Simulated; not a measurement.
Reactions of CH$_{4}$AlFS (`C[S][AlH][F]`).

Program: an electronic-structure code. Geometries: PBE0-D4/def2-TZVP. ΔE: electronic, gas phase. CCSD(T)/CBS is the MP2 limit (def2-TZVPP, def2-QZVPP) plus CCSD(T) − MP2 in def2-TZVPP, frozen cores. Small cases extrapolate CCSD(T) itself. DFT in def2-TZVPP. No spin–orbit coupling; open shells (•) take unrestricted orbitals. Spin–orbit coupling would lower the free atoms: a little for Al, C, F, S. Elements past krypton have def2 core potentials. Bonds to Ge, Se, Sn are less sure, by a few kJ/mol each and by 10 to 20 or more in all where they break to atoms, as the def2 sets lack core-valence functions. Scalar relativity is left out up to krypton. One conformer a species, not always the lowest.

| reaction | CCSD(T)/CBS(def2) (kJ/mol) |
| --- | --- |
| `C[S][AlH][F]` + `S[CH2][GeH3]` → `C[S][AlH][GeH3]` + `FCS` | 224 |
| `C[S][AlH][F]` + GeH₄ → `C[S][AlH][GeH3]` + H–F | 151 |
| `C[S][AlH][F]` + `[Cl][SnH2][SeH]` → `C[Se][SnH2][Cl]` + `[F][AlH][SH]` | -16 |
| `C[S][AlH][F]` → `[CH2]` (triplet) + `[F][AlH][SH]` | 414 |
| `C[S][AlH][F]` → Al• + C• + F• + 4 H• + S• | ? |
| `C[S][AlH][F]` + H₂Se → `[F][AlH][SeH]` + CH₃SH | -15 |
| `C[S][AlH][F]` + GeH₄ → `[F][AlH][GeH3]` + CH₃SH | 83 |
| `C[S][AlH][F]` + HCl → `C[S][AlH][Cl]` + H–F | ? |
| `C[S][AlH][F]` + H₂ → `C[S][AlH2]` + H–F | ? |
| `C[S][AlH][F]` + CH₄ → `[CH3][AlH][S]C` + H–F | 189 |

Problem. Fill in the missing values. (An estimate is asked.)

Solution. The program gave: `C[S][AlH][F]` → Al• + C• + F• + 4 H• + S•: +2828.0 kJ/mol; `C[S][AlH][F]` + HCl → `C[S][AlH][Cl]` + H–F: +17.8 kJ/mol; `C[S][AlH][F]` + H₂ → `C[S][AlH2]` + H–F: +165.4 kJ/mol.

Largest T1 diagnostic: 0.018, for Al•.

Extrapolated directly: `C[S][AlH][F]` → `[CH2]` (triplet) + `[F][AlH][SH]`; `C[S][AlH][F]` → Al• + C• + F• + 4 H• + S•.

Wall-clock times of runs on species here (2 to 11 atoms): PBE0-D4/def2-TZVPP single point (20 runs), 0.05 to 5.5 s each; PBE0-D4/def2-TZVP vibrational analysis (19 runs), 0.15 s to 4.1 min each. They ran on 2 to 4 threads of various AMD EPYC, Arm Neoverse and Intel Xeon processors (where recorded). Some hosts were shared with other jobs. The program was a development build.
